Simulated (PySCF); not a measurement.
Isomers of C6H11NSi2, one conformer each; single-point electronic energies without zero-point terms and without any empirical dispersion term.

Computed with PySCF at PBE0/pcSseg-1, non-relativistic, each on one gas-phase PBE0-D3(BJ)/def2-SVP geometry that isn't relaxed in the solvent. The solvent is an IEF-PCM continuum (van der Waals radii × 1.2). Only the electrostatic response of the medium enters.

```csv
isomer,"relative energy, gas (kJ/mol)",dipole (D)
`[SiH3][Si@@H](c1ccccc1)N`,0.0,1.40
`N[SiH2]C1=CC=C([SiH3])C=C1`,15.8,1.65
`CC(C)[Si@@H](C#N)C#C[SiH3]`,211.7,4.10
`N#C[Si@H](/C=C\[SiH3])C1CC1`,233.5,4.25
`N#C/C=C/C[SiH2]/C=C\[SiH3]`,251.2,4.75
`C#CCC#C[Si@H]([SiH3])NC`,395.6,1.75
```

How do the relative energies look in acetone (ε = 20.49)?

```csv
isomer,"relative energy, solvent (kJ/mol)",E(solvent) − E(gas) (kJ/mol),dipole in solvent (D)
`[SiH3][Si@@H](c1ccccc1)N`,0.0,-19.5,1.70
`N[SiH2]C1=CC=C([SiH3])C=C1`,17.3,-18.1,1.88
`CC(C)[Si@@H](C#N)C#C[SiH3]`,209.9,-21.3,5.13
`N#C[Si@H](/C=C\[SiH3])C1CC1`,229.2,-23.8,5.28
`N#C/C=C/C[SiH2]/C=C\[SiH3]`,240.4,-30.3,6.51
`C#CCC#C[Si@H]([SiH3])NC`,389.6,-25.5,2.19
```

The order is unchanged. Conformers: `[NH2:1][Si@@H:2]([SiH3:3])[c:4]1[cH:5][cH:6][cH:7][cH:8][cH:9]1` with H–N1–Si2–Si3 43° and -177°, N1–Si2–C4–C5 -31°; `[NH2:1][SiH2:2][c:3]1[cH:4][cH:5][c:6]([SiH3:7])[cH:8][cH:9]1` with H–N1–Si2–C3 -156° and 62°, N1–Si2–C3–C4 -153°; `[CH3:1][CH:2]([CH3:3])[Si@@H:4]([C:5]#[N:6])[C:7]#[C:8][SiH3:9]` with C1–C2–Si4–C5 -57°; `[N:1]#[C:2][Si@H:3](/[CH:4]=[CH:5]\[SiH3:6])[CH:7]1[CH2:8][CH2:9]1` with C2–Si3–C4–C5 164°, C2–Si3–C7–C8 145°; `[N:1]#[C:2]/[CH:3]=[CH:4]/[CH2:5][SiH2:6]/[CH:7]=[CH:8]\[SiH3:9]` with C3–C4–C5–Si6 97°, C4–C5–Si6–C7 -66°, C5–Si6–C7–C8 84°; `[CH:1]#[C:2][CH2:3][C:4]#[C:5][Si@H:6]([SiH3:7])[NH:8][CH3:9]` with C5–Si6–N8–C9 68°. `N#C/C=C/C[SiH2]/C=C\[SiH3]` gains most from the continuum, and it has the largest gas-phase dipole. The gains span 12.2 kJ/mol, the gas-phase energies 395.6 kJ/mol.

Timing: 12 timed runs behind this (PBE0/pcSseg-1 NMR shielding; inputs of 20 atoms) took 25 s to 1.9 min of wall time each (median 87 s), on one thread of various AMD EPYC and Arm Neoverse processors. The hosts were shared with other jobs, which can slow a run.
